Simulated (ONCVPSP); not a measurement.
## Cf: variants of one ONCV potential

Base potential:

californium, optimised norm-conserving Vanderbilt (ONCV), made with ONCVPSP 4.0.1 (PBEsol, fully relativistic). Core [Xe] 4f14 5d10, reference 5f10 6s2 6p6 7s2. Waves: 6s+7s: rc 2.20 bohr, ncon 4, nbas 8, qcut 6.4 1/bohr, 2 projectors; 6p: rc 1.65 bohr, ncon 4, nbas 7, qcut 5.4 1/bohr, 3 projectors, debl 1.6 Ha; d scattering state at 0.23 Ha: rc 1.90 bohr, ncon 4, nbas 9, qcut 5.9 1/bohr, 2 projectors, debl 0.5 Ha; 5f: rc 1.15 bohr, ncon 5, nbas 8, qcut 9.2 1/bohr, 1 projector. Local part: polynomial inside 0.95 bohr (lpopt 1, dvloc0 0 Ha). Core correction: Teter function, fcfact 4.75, rcfact 1.45.

Open shells are filled in proportion to 2j + 1.

In the d channel the program set the typed energies aside and used 0.050, 0.550 Ha (j = l + 1/2; the other j can differ).

All-electron outer shells of the reference configuration (PBEsol, scalar-relativistic, ld1.x):

```csv
shell,level (eV),outermost node (bohr),outermost maximum (bohr)
6s,-56.38,0.69,1.18
6p,-24.19,0.79,1.44
5f,-4.09,0.38,0.87
7s,-4.00,1.56,3.29
```

Cutoffs, loose and tight: the cutoffs (Ha) at which the residual kinetic energy of the hardest occupied pseudo-wave falls to 1 and 0.1 mHa per electron. They do not see the model core or the augmentation charge, which bear on the density cutoff. Test errors are all-electron minus pseudo excitation energies from the reference, over the configurations 5f10 6s2 6p6 7s1; 5f10 6s2 6p6 7s0; 5f9 6s2 6p6 7s0; 5f10 6s2 6p6 7s0 7p2. A dash means not determined; rows that change the core or the reference have their own tests. The largest error is taken over the tests solved by every variant that gives reliable tests at all: 5f10 6s2 6p6 7s0; 5f10 6s2 6p6 7s0 7p2; 5f10 6s2 6p6 7s1.

A true bound ghost makes a file unfit for plane-wave use even where its test errors are small: the radial tests pick states by their node count and pass the ghost by.

| change | outcome | cutoff, loose | cutoff, tight | bound ghosts | GHOST(+) flags above zero | largest test error (meV) |
| --- | --- | --- | --- | --- | --- | --- |
| base | generated, projector energies reset by the program | 182 Ha | 204 Ha | s | p3/2, d5/2, p1/2, d3/2 | +1.5 |
| core correction Teter function, fcfact 4.75, rcfact 0.94 | generated, projector energies reset by the program | 182 Ha | 204 Ha | s | p3/2, d5/2, p1/2, d3/2 | +2.3 |
| core correction Teter function, fcfact 4.75, rcfact 1.12 | generated, projector energies reset by the program | 182 Ha | 204 Ha | s | p3/2, d5/2, p1/2, d3/2 | +2.3 |
| core correction Teter function, fcfact 4.75, rcfact 1.24 | generated, projector energies reset by the program | 182 Ha | 204 Ha | s | p3/2, d5/2, p1/2, d3/2 | +2.2 |
| core correction Teter function, fcfact 4.75, rcfact 1.44 | generated, projector energies reset by the program | 182 Ha | 204 Ha | s | p3/2, d5/2, p1/2, d3/2 | +1.6 |
| core correction Teter function, fcfact 4.75, rcfact 2.04 | generated, projector energies reset by the program | 182 Ha | 204 Ha | s | p3/2, d5/2, p1/2, d3/2 | -82 |

What comes out with this change to the base: core correction Teter function, fcfact 4.75, rcfact 1.88?

outcome: generated, projector energies reset by the program; cutoff, loose: 182 Ha; cutoff, tight: 204 Ha; bound ghosts: s; GHOST(+) flags above zero: p3/2, d5/2, p1/2, d3/2; largest test error (meV): -25.

What comes out with this change to the base: core correction Teter function, fcfact 4.75, rcfact 1.7?

outcome: generated, projector energies reset by the program; cutoff, loose: 182 Ha; cutoff, tight: 204 Ha; bound ghosts: s; GHOST(+) flags above zero: p3/2, d5/2, p1/2, d3/2; largest test error (meV): -3.2.

What comes out with this change to the base: core correction Teter function, fcfact 4.75, rcfact 1.62?

outcome: generated, projector energies reset by the program; cutoff, loose: 182 Ha; cutoff, tight: 204 Ha; bound ghosts: s; GHOST(+) flags above zero: p3/2, d5/2, p1/2, d3/2; largest test error (meV): -0.6.

Reading the sweep of the rcfact (base included, trends over the rows without a ghost): Bound ghosts are found at 0.94, 1.12, 1.24, 1.44, 1.45, 1.62, 1.7, 1.88, 2.04. Every judged row has one, so this setting neither creates nor removes them.

Run times: 8 timed runs behind this needed 11 s of wall time each, on one thread (processor not recorded).
